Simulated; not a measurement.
Reactions of CH$_{6}$OSn (`C[O][SnH3]`).

Gas-phase electronic energies from the program, PBE0-D4/def2-TZVP geometries. CBS: MP2 limit from def2 TZ/QZ plus the TZ coupled-cluster correction, frozen cores. This one scheme is used for every species. Functionals use def2-TZVPP. Elements past krypton have def2 core potentials. For Sn outer-core shells are correlated without core-valence functions, which leaves a few kJ/mol of doubt a bond. One conformer a species, not always the lowest. Close contacts that the SMILES don't draw, and that count in the energies: Sn···O 2.65 Å in `CC(=O)[O][SnH3]`.

| reaction | CCSD(T)/CBS(def2) (eV) |
| --- | --- |
| `C[O][SnH3]` + `N[SiH3]` → `[SiH3][NH][SnH3]` + CH₃OH | 0.08 |
| `C[O][SnH3]` + `CC(=O)O` → `CC(=O)[O][SnH3]` + CH₃OH | -0.36 |
| `C[O][SnH3]` + `C#CN` → `C#C[NH][SnH3]` + CH₃OH | 0.08 |
| `C[O][SnH3]` + H₂ → `[SnH4]` + CH₃OH | ? |
| `C[O][SnH3]` + `O=S1(=O)CC=CC1` → `CC1=CCS(=O)(=O)C1` + `[OH][SnH3]` | ? |
| `C[O][SnH3]` + `N=C(N)O` → `C/N=C(\N)O` + `[OH][SnH3]` | -0.41 |

(1) Fill in the missing values. (Estimate.)

Largest T1 diagnostic: 0.016, for `CC(=O)[O][SnH3]`.

## Answers

(1) The calculation gave: `C[O][SnH3]` + H₂ → `[SnH4]` + CH₃OH: -0.01 eV; `C[O][SnH3]` + `O=S1(=O)CC=CC1` → `CC1=CCS(=O)(=O)C1` + `[OH][SnH3]`: -0.79 eV.

Wall-clock times of runs on species here: PBE0-D4/def2-TZVP vibrational analysis (14 runs), 0.15 s to 3.2 min each. They ran on 2 to 4 threads of various AMD EPYC, Arm Neoverse and Intel Xeon processors (where recorded), plus one NVIDIA H100 GPU for one of the runs. Some shared hosts and GPUs; development build.
